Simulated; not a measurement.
Reactions of BClFH₃OSi (`FB(Cl)O[SiH3]`).

Calculated with an electronic-structure code (gas phase, PBE0-D4/def2-TZVP geometries, no zero-point term in ΔE). CCSD(T)/CBS is the MP2 limit (def2-TZVPP, def2-QZVPP) plus CCSD(T) − MP2 in def2-TZVPP, frozen cores. This one scheme is used for every species. DFT in def2-TZVPP. B3LYP here is the variant with VWN-RPA as its local correlation; programs differ in this. For Br, Ge, Sc, Se outer-core shells are correlated without core-valence functions, which leaves a few kJ/mol of doubt a bond. Scalar relativity is left out up to krypton. One conformer a species, not always the lowest.

| reaction | B3LYP-D4 (kJ/mol) | CCSD(T)/CBS(def2) (kJ/mol) |
| --- | --- | --- |
| `FB(Cl)O[SiH3]` + `CB(C)C=O` → `CB(Cl)O[SiH3]` + `CB(F)C=O` | -6 | -10 |
| `FB(Cl)O[SiH3]` + `C[SeH]` → `C[Se]B(F)Cl` + `O[SiH3]` | 72 | 64 |
| `FB(Cl)O[SiH3]` + `[F][Sc]([F])[F]` → `FB(F)O[SiH3]` + `[F][Sc]([F])[Cl]` | -52 | -57 |
| `FB(Cl)O[SiH3]` + `F[CH2][GeH2][Br]` → `FCB(Cl)O[SiH3]` + `[F][GeH2][Br]` | 50 | 52 |
| `FB(Cl)O[SiH3]` + `CC(=O)C(F)F` → `O=C([SiH3])C(F)F` + `COB(F)Cl` | 181 | 188 |
| `FB(Cl)O[SiH3]` + `[SiH3][SiH2]CS` → `[SiH3]OB(S)Cl` + `FC[SiH2][SiH3]` | 122 | 130 |
| `FB(Cl)O[SiH3]` + `CB(O)OCF` → `OB([SiH3])OCF` + `COB(F)Cl` | 209 | 216 |
| `FB(Cl)O[SiH3]` + `CNC(C)C` → `CC(C)NB(F)Cl` + `CO[SiH3]` | 22 | 26 |
| `FB(Cl)O[SiH3]` + `[SiH3]CC[SiH3]` → `[SiH3]OBCl` + `F[SiH2]CC[SiH3]` | 1 | -4 |
| `FB(Cl)O[SiH3]` + CH₃OH → `COB(F)Cl` + `O[SiH3]` | -5 | -6 |

Largest T1 diagnostic: 0.017, for `[F][Sc]([F])[F]`.

Wall times of runs on species here (4 to 16 atoms): PBE0-D4/def2-TZVPP single point (28 runs), 1 to 8 s each on 2 to 4 threads, plus one NVIDIA H100 GPU for one of the runs; PBE0-D4/def2-TZVP vibrational analysis (21 runs), 22 s to 4.7 min each on 2 to 4 threads. They ran on various AMD EPYC, Arm Neoverse and Intel Xeon processors (where recorded). Some hosts and some GPUs were shared, and the program was a development build.
